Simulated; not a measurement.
A set of 12 reactions (ligand exchange), with CCSD(T)/CBS values in kJ/mol:

```json
{"reaction": "`C#[C][Ti]([OH])([OH])[OH]` + HI → `[OH][Ti]([OH])([OH])[I]` + `C#C`", "ΔE": "-120.5"}
{"reaction": "`N=[CH][Al]([SH])[Cl]` + H–F → `N=[CH][Al]([F])[SH]` + HCl", "ΔE": "-25.2"}
{"reaction": "`N=CS[CH2][AlH2]` + `N[SiH3]` → `[AlH2][NH][SiH3]` + `CSC=N`", "ΔE": "-106.8"}
{"reaction": "`B[CH2][GaH2]` + `B1CN1` → `[GaH2][N]1BC1` + `BC`", "ΔE": "-45.0"}
{"reaction": "`[CH3][AlH][SiH2][SbH2]` + `OCS` → `[CH3][AlH][O]CS` + `[SiH3][SbH2]`", "ΔE": "-136.7"}
{"reaction": "`[OH][Mg][SH]` + HCl → `[SH][Mg][Cl]` + H₂O", "ΔE": "-80.7"}
{"reaction": "`[CH3][GeH]([SiH3])[SH]` + `OB(O)O` → `OB(O)O[SiH3]` + `[CH3][GeH2][SH]`", "ΔE": "-69.6"}
{"reaction": "`CSB(C)Br` + H₂S → `CB(S)Br` + CH₃SH", "ΔE": "14.0"}
{"reaction": "`I[SiH]1CO1` + H₂Te → `[TeH][SiH]1CO1` + HI", "ΔE": "22.6"}
{"reaction": "`[CH3][GeH2][B](O)O` + CH₃SH → `C[S][GeH2][CH3]` + `OBO`", "ΔE": "-70.3"}
{"reaction": "`[SiH3]OC[SiH2]Cl` + `S[SiH2]Cl` → `Cl[SiH2]S[SiH2]Cl` + `CO[SiH3]`", "ΔE": "-77.9"}
{"reaction": "`N[SiH2][Al]([NH2])[F]` + CH₃SH → `C[S][Al]([NH2])[F]` + `N[SiH3]`", "ΔE": "-103.3"}
```

Program: an electronic-structure code. Geometries: PBE0-D4/def2-TZVP. ΔE: electronic, gas phase. CBS: MP2 limit from def2 TZ/QZ plus the TZ coupled-cluster correction, frozen cores. This one scheme is used for every species. Functionals use def2-TZVPP. B3LYP here is the variant with VWN-RPA as its local correlation; programs differ in this. Elements past krypton have def2 core potentials. For Br, Ga, Ge, I, Mg, Sb, Te, Ti outer-core shells are correlated without core-valence functions, which leaves a few kJ/mol of doubt a bond. Scalar relativity is left out up to krypton. Each species was taken in one conformer, which may not be the lowest. Close contacts that the SMILES don't draw, and that count in the energies: Al···S 2.51 Å in `N=CS[CH2][AlH2]`; S···Al 2.56 Å in `[CH3][AlH][O]CS`.

Give the mean, mean absolute and largest difference (level minus CCSD(T)/CBS, kJ/mol) for: PBE0-D4, B3LYP-D4, ωB97X-V, ωB97M-V, B2PLYP, PBE, r2SCAN, HF/def2-TZVPP, MP2/def2-TZVPP, CCSD/def2-TZVPP, SCS-MP2/def2-QZVPP, HF/CBS(def2), MP2/CBS(def2), CCSD/CBS(def2). (Best estimate.)

The calculation gave: 
```
             level   mean  mean absolute  largest
           PBE0-D4    3.3            5.5     15.1
          B3LYP-D4   -1.3            2.5     -8.3
           ωB97X-V   -0.8            2.9     -8.5
           ωB97M-V   -0.6            2.5     -8.2
            B2PLYP   -2.9            4.2    -11.9
               PBE    6.4            7.5     20.0
            r2SCAN   -0.4            2.3     -6.6
     HF/def2-TZVPP  -10.7           14.0    -28.0
    MP2/def2-TZVPP   -3.5            4.3    -10.3
   CCSD/def2-TZVPP   -0.7            4.2     10.9
SCS-MP2/def2-QZVPP   -4.4            5.2    -12.4
      HF/CBS(def2)  -11.3           14.6    -31.1
     MP2/CBS(def2)   -3.7            4.9    -14.0
    CCSD/CBS(def2)   -0.8            2.1      4.5
```

The largest T1 diagnostic in the set is 0.024, for `C#[C][Ti]([OH])([OH])[OH]` (customary mark 0.02).

CCSD(T)/CBS is a level of theory with its own doubt, and the functionals carry their triple-zeta basis error, so these figures describe this set and don't rank the functionals.

Wall-clock times of runs on species here (2 to 12 atoms): PBE0-D4/def2-TZVPP single point (43 runs), 0.15 to 8 s each on 2 to 8 threads, plus one NVIDIA H100 GPU for one of the runs; B97M-V/def2-TZVPP single point (33 runs), 0.45 to 14 s each on 2 to 8 threads, plus one NVIDIA H100 GPU for one of the runs; wB97M-V/def2-TZVPP single point (43 runs), 0.55 to 23 s each on 2 to 8 threads, plus one NVIDIA H100 GPU for one of the runs; CCSD(T)/def2-QZVPP single point (17 runs), 0.75 s to 8.6 min each on 2 to 4 threads, plus one NVIDIA H100 GPU for 7 of the runs; PBE0-D4/def2-TZVP relaxation (43 runs), 0.6 s to 3.6 min each on 2 to 8 threads, plus one NVIDIA H100 GPU for 3 of the runs; PBE0-D4/def2-TZVP vibrational analysis (33 runs), 0.8 s to 3.7 min each on 2 to 8 threads, plus one NVIDIA H100 GPU for 2 of the runs. They ran on various AMD EPYC, Arm Neoverse and Intel Xeon processors (where recorded). Some hosts and some GPUs were shared, and the program was a development build.
